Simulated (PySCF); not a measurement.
The PySCF input:
```python
from pyscf import gto, scf, dft

mol = gto.M(
    atom='''
O    -0.00407297    0.07202035    1.17779240
C     0.01523432    1.11149462    0.36439717
C    -0.01720427   -1.02440881    0.38574577
C     0.01590251    0.77672463   -0.94435828
C    -0.00581900   -0.65162965   -0.92354072
H    -0.03380726   -1.98146239    0.86699691
H     0.02937772    1.41963845   -1.79726451
H    -0.01166803   -1.28742368   -1.78553519
''',
    basis='sto-3g',
    spin=1,
    verbose=4,
)

mf = dft.UKS(mol)
mf.xc = 'pbe0'
mf.kernel()
```

Question: What does this run give for the HOMO energy, number of basis functions, Mulliken (on the basis functions themselves) charges in atom order?

Answer: 
The HOMO energy is -4.68 eV. The number of basis functions is 28. The Mulliken (on the basis functions themselves) charges in atom order comes out as O1 -0.14, C2 0.11, C3 -0.01, C4 -0.15, C5 -0.12, H6 0.11, H7 0.10, H8 0.10.

These values belong to the state on which the SCF converged, which isn't shown to be the lowest.
